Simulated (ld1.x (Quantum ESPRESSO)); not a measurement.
**Pseudopotential generation for mercury: RRKJ, BP86, fully relativistic.**

```json
{"Element": "mercury", "Generator": "ld1.x (Quantum ESPRESSO) 7.5", "Type": "norm-conserving RRKJ (Kleinman–Bylander form)", "Functional": "BP86", "Relativity": "fully relativistic", "Frozen core": "[Xe] 4f14", "Valence charge": "12", "Reference configuration": "5d10 6s2 6p0", "Partial waves": "6s (bound): rc 2.30 bohr; 6p (bound, empty): rc 2.90 bohr; 5d (bound): rc 1.80 bohr", "Local potential": "all-electron potential smoothed inside 1.70 bohr (lloc = -2)", "Core correction": "none"}
```

Open shells are filled in proportion to 2j + 1 (rel_dist='average').

(1) Does this generation succeed?

## Answers

(1) No. ld1.x (Quantum ESPRESSO) 7.5 stopped with "compute_phi: phi has nodes before r_c": the RRKJ expansion in Bessel functions gave a pseudo-wave with a node inside its radius. Before that it printed "This function has    1 nodes for 0 < r <    2.323".

The run behind this lasted 0.72 s of wall time on one thread (processor not recorded).
